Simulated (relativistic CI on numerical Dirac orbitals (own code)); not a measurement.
## Inner-shell lines of Cm72+

Calculated at this level of theory: Dirac-Coulomb-Breit CI, orbitals from a KLI potential per configuration, QED by a radiative potential, unscaled Slater integrals (own radial code, finite nucleus).

Configuration list (outside the closed core 1s2 2p6 3s2 3p6): 2s2 3d6, 2s 3d6 4p. Levels of other configurations are missing.

The table holds the strongest lines. The upper levels have an inner-shell vacancy. Auger decay, open to those above the ionisation limit, is not computed, and radiative decays to configurations outside the model are missing too. Absolute energies can be off by a few tenths of a per cent, so close lines can change order. LS names give the leading component, which can be well under half, for lower levels too. Brackets number the levels in order of energy.

| E (eV) | Upper | Lower | A (s⁻¹) | gA (s⁻¹) |
| --- | --- | --- | --- | --- |
| 24302.3 | 2s 3d6 4p 3G°_5 [36] | 2s2 3d6 3F_4 [1] | 4.44e+14 | 4.89e+15 |
| 24307.7 | 2s 3d6 4p 3D°_3 [38] | 2s2 3d6 3P_2 [2] | 4.48e+14 | 3.14e+15 |
| 24309.4 | 2s 3d6 4p 3H°_6 [49] | 2s2 3d6 3G_5 [8] | 3.07e+14 | 4.00e+15 |
| 24311.0 | 2s 3d6 4p 5F°_5 [47] | 2s2 3d6 5D_4 [4] | 3.98e+14 | 4.37e+15 |
| 24311.2 | 2s 3d6 4p 3I°_7 [50] | 2s2 3d6 3H_6 [7] | 4.49e+14 | 6.74e+15 |
| 24317.0 | 2s 3d6 4p 3G°_5 [75] | 2s2 3d6 1G_4 [12] | 4.38e+14 | 4.82e+15 |
| 24318.2 | 2s 3d6 4p 3F°_4 [62] | 2s2 3d6 3D_3 [10] | 3.90e+14 | 3.51e+15 |
| 24321.5 | 2s 3d6 4p 3H°_6 [112] | 2s2 3d6 3H_5 [20] | 3.88e+14 | 5.04e+15 |
| 24322.3 | 2s 3d6 4p 5F°_5 [110] | 2s2 3d6 3H_4 [18] | 3.54e+14 | 3.89e+15 |
| 24322.9 | 2s 3d6 4p 3I°_7 [116] | 2s2 3d6 1I_6 [21] | 4.51e+14 | 6.76e+15 |
| 24324.5 | 2s 3d6 4p 3H°_5 [125] | 2s2 3d6 1G_4 [24] | 2.60e+14 | 2.86e+15 |
| 24324.8 | 2s 3d6 4p 3G°_5 [147] | 2s2 3d6 3F_4 [27] | 4.45e+14 | 4.90e+15 |
| 24326.9 | 2s 3d6 4p 3D°_3 [39] | 2s2 3d6 3F_4 [1] | 4.44e+14 | 3.11e+15 |
| 24328.8 | 2s 3d6 4p 3H°_6 [120] | 2s2 3d6 1I_6 [21] | 2.41e+14 | 3.13e+15 |
| 24331.1 | 2s 3d6 4p 3F°_3 [155] | 2s2 3d6 1D_2 [28] | 4.46e+14 | 3.12e+15 |
| 24332.3 | 2s 3d6 4p 3G°_3 [149] | 2s2 3d6 3F_2 [26] | 4.40e+14 | 3.08e+15 |
| 24337.5 | 2s 3d6 4p 3G°_5 [249] | 2s2 3d6 1G_4 [31] | 4.50e+14 | 4.95e+15 |
| 24339.2 | 2s 3d6 4p 3F°_4 [67] | 2s2 3d6 3G_5 [8] | 3.80e+14 | 3.42e+15 |
| 24346.6 | 2s 3d6 4p 3D°_3 [153] | 2s2 3d6 3F_4 [27] | 4.52e+14 | 3.16e+15 |
| 24349.8 | 2s 3d6 4p 1H°_5 [139] | 2s2 3d6 1I_6 [21] | 3.43e+14 | 3.77e+15 |
| 24766.2 | 2s 3d6 4p 3F°_4 [175] | 2s2 3d6 3G_5 [8] | 3.15e+14 | 2.84e+15 |
| 24768.0 | 2s 3d6 4p 3H°_6 [178] | 2s2 3d6 3H_6 [7] | 2.84e+14 | 3.69e+15 |
| 24774.7 | 2s 3d6 4p 3G°_4 [281] | 2s2 3d6 3H_5 [20] | 3.40e+14 | 3.06e+15 |
| 24775.9 | 2s 3d6 4p 3H°_6 [283] | 2s2 3d6 1I_6 [21] | 2.55e+14 | 3.32e+15 |
| 24776.2 | 2s 3d6 4p 1H°_5 [284] | 2s2 3d6 1I_6 [21] | 3.48e+14 | 3.83e+15 |
| 24776.8 | 2s 3d6 4p 3G°_5 [100] | 2s2 3d6 3F_4 [1] | 3.38e+14 | 3.72e+15 |
| 24780.8 | 2s 3d6 4p 3H°_5 [236] | 2s2 3d6 1G_4 [12] | 3.10e+14 | 3.41e+15 |
| 24783.5 | 2s 3d6 4p 3I°_7 [193] | 2s2 3d6 3H_6 [7] | 3.32e+14 | 4.98e+15 |
| 24784.3 | 2s 3d6 4p 3G°_3 [343] | 2s2 3d6 3F_2 [26] | 4.25e+14 | 2.98e+15 |
| 24786.8 | 2s 3d6 4p 5F°_5 [185] | 2s2 3d6 5D_4 [4] | 2.91e+14 | 3.20e+15 |
| 24790.4 | 2s 3d6 4p 3F°_4 [382] | 2s2 3d6 3F_3 [33] | 3.13e+14 | 2.82e+15 |
| 24790.7 | 2s 3d6 4p 3I°_7 [305] | 2s2 3d6 1I_6 [21] | 3.15e+14 | 4.72e+15 |
| 24790.9 | 2s 3d6 4p 3H°_5 [326] | 2s2 3d6 1G_4 [24] | 2.55e+14 | 2.80e+15 |
| 24792.3 | 2s 3d6 4p 3G°_5 [374] | 2s2 3d6 1G_4 [31] | 3.68e+14 | 4.05e+15 |
| 24792.4 | 2s 3d6 4p 3G°_5 [347] | 2s2 3d6 3F_4 [27] | 3.15e+14 | 3.47e+15 |

Run time: the run behind this needed 0.95 s of wall time on one thread (processor not recorded).
